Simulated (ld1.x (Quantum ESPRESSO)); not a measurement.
# Pseudopotential generation for thulium: RRKJ, LDA (PZ), fully relativistic.

Input for ld1.x (Quantum ESPRESSO) 7.5:

```
&input
   title='Tm', zed=69., rel=2, dft='PZ', iswitch=3,
   config='[Xe] 4f13 5d0 6s1 6p0', rel_dist='average',
   nld=7, rlderiv=2.20, eminld=-15.0, emaxld=5.0, deld=0.04
 /
 &inputp
   pseudotype=2, tm=.false., rho0=0.005, lloc=-1, rcloc=0.80,
   nlcc=.false.,
   file_pseudopw='Tm.UPF', file_wfcaegen='ae.wfc', file_wfcncgen='nc.wfc', file_beta='beta', file_chi='chi'
 /
4
5S  1  0   2.00   0.00  1.25  1.25  0.0
5P  2  1   6.00   0.00  2.00  2.00  0.0
4D  3  2  10.00   0.00  0.75  0.75  0.0
4F  4  3  13.00   0.00  1.15  1.15  0.0
 &test
   configts(1)='4d10 4f13 5s2 5p6 5d0 6s1 6p0'
 /
```

Command:

```bash
ld1.x < Tm.in > Tm.out
```

Output (shortened: banner, matrices, multipoles, cross overlaps and the repeated all-electron block are left out):

```
[... start of the log left out ...]
      Wfc   5S  rcut= 1.241  Estimated cut-off energy=       30.68 Ry
      Using 4 Bessel functions for this wfc, rho(0) = 0.005
      This function has    0 nodes for 0 < r <    1.241

      Wfc   5P  rcut= 1.995  Estimated cut-off energy=       45.83 Ry
      This function has    0 nodes for 0 < r <    1.995

      Wfc   5P  rcut= 1.995  Estimated cut-off energy=       45.48 Ry
      This function has    0 nodes for 0 < r <    1.995

      Wfc   4D  rcut= 0.753  Estimated cut-off energy=      418.44 Ry
      This function has    0 nodes for 0 < r <    0.753

      Wfc   4D  rcut= 0.753  Estimated cut-off energy=      417.84 Ry
      This function has    0 nodes for 0 < r <    0.753

      Wfc   4F  rcut= 1.151  Estimated cut-off energy=      224.06 Ry
      This function has    0 nodes for 0 < r <    1.151

      Wfc   4F  rcut= 1.151  Estimated cut-off energy=      223.91 Ry
      This function has    0 nodes for 0 < r <    1.151

       Warning: n=2, l=0 expected 1 nodes, found 2
       Setting wfc to zero for this iteration
       (This warning will only be printed once per wavefunction)

     ------------------- End of pseudopotential generation -------------------

     Computing logarithmic derivative in   2.19167

 %%%%%%%%%%%%%%%%%%%%%%%%%%%%%%%%%%%%%%%%%%%%%%%%%%%%%%%%%%%%%%%%%%%%%%%%%%%%%%
     Error in routine run_pseudo (1):
     Errors in PS-KS equation
 %%%%%%%%%%%%%%%%%%%%%%%%%%%%%%%%%%%%%%%%%%%%%%%%%%%%%%%%%%%%%%%%%%%%%%%%%%%%%%

     stopping ...
```

The run stopped because the pseudo-atom solver did not find the valence states with the expected number of nodes, which is the usual sign of a ghost state.

The run took about 0.75 s on one core of a shared server CPU.
